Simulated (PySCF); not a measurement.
H4NSi, charge -1, singlet, at a GFN2-xTB geometry (a state made from the parent by changing its charge) (in this run its highest filled SCF level lies above zero, so its values depend strongly on the basis, on diffuse functions most of all). Base run: DF-SVWN5/6-31G (PySCF).

PySCF was given this input:
```python
from pyscf import gto, scf, dft

mol = gto.Mole()
mol.atom = '''
    N     1.06081552   -0.44674877   -0.27886805
    Si   -0.43284525    0.14606496    0.08459518
    H     1.84419818    0.03117596    0.16623169
    H    -0.94982978    0.13633056    1.52622372
    H    -1.44806805   -0.67137940   -0.65186278
    H    -0.81217557    1.58620486   -0.27284878
'''
mol.basis = '6-31g'
mol.charge = -1
mol.verbose = 5
mol.build()

mf = dft.RKS(mol)
mf.xc = 'lda,vwn'
mf = mf.density_fit(auxbasis='def2-universal-jkfit')
mf.kernel()
```

The base run was repeated with changes; each row names its change, and settings that it needs were set with it.

```tsv
change	basis functions	E (Eh)	HOMO (eV)	HOMO-LUMO gap (eV)
base	30	-344.89402	1.90	3.89
basis = pcseg-0	30	-344.46992	1.90	4.45
basis = 6-31G**	52	-344.96184	1.86	4.01
basis = pcseg-1	52	-344.98158	1.36	3.81
basis = 6-311+G(2d,p)	86	-345.04723	0.88	2.86
basis = def2-TZVPD	116	-345.05149	0.83	3.12
basis = pcseg-2	120	-345.05738	0.96	3.55
basis = pc-2	120	-345.05983	0.95	3.60
basis = cc-pVTZ	120	-345.04036	1.26	4.02
basis = def2-TZVPP	129	-345.04708	1.11	3.76
basis = aug-cc-pVTZ	188	-345.05197	0.76	2.13
basis = cc-pVQZ	234	-345.05826	1.00	3.59
basis = def2-QZVPP	247	-345.06991	0.90	3.50
```

Totals compare only among sets that treat the same electrons; sets with core potentials leave the core out.
